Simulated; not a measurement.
Correlation energies from several functionals, in hartree. Species: Te4+ [Kr] 4d10 5s2; Cu [Ar] 3d10 4s1; Lr+ [Rn] 5f14 7s2; He [He]. Calculated with a radial shooting solver on a logarithmic mesh with Libxc functionals: non-relativistic Kohn-Sham, exchange-only LDA, spin-polarised, spherical densities, point nucleus. Every spin shell is full or empty, so the densities are truly spherical. Functionals are evaluated on that one density, not self-consistently.

| functional | Te4+ | Cu | Lr+ | He |
|---|---|---|---|---|
| PW92 | -4.7769 | -2.5403 | -11.047 | -0.11055 |
| PZ | -4.7761 | -2.5354 | -11.061 | -0.11039 |
| Wigner | -2.5931 | -1.5117 | -5.5400 | -0.095166 |
| Chachiyo | -4.7172 | -2.5002 | -10.936 | -0.10753 |
| PBE | -2.6431 | -1.3379 | -6.6525 | -0.040776 |
| PBEsol | -2.9910 | -1.5359 | -7.4050 | -0.051251 |
| P86 | -2.9982 | -1.5213 | -7.4483 | -0.042864 |
| PW91 | -2.8625 | -1.4530 | -7.1148 | -0.044591 |
| OP (B88) | -2.4455 | -1.3161 | -5.5952 | -0.050542 |
| TPSS | -2.6457 | -1.3405 | -6.6499 | -0.042074 |
| revTPSS | -2.6745 | -1.3633 | -6.6982 | -0.045208 |
| B95 | -3.2639 | -1.5956 | -8.3344 | -0.041166 |

Run times: 4 timed runs behind this took 0.08 to 0.43 s of wall time each, on one thread (processor not recorded).
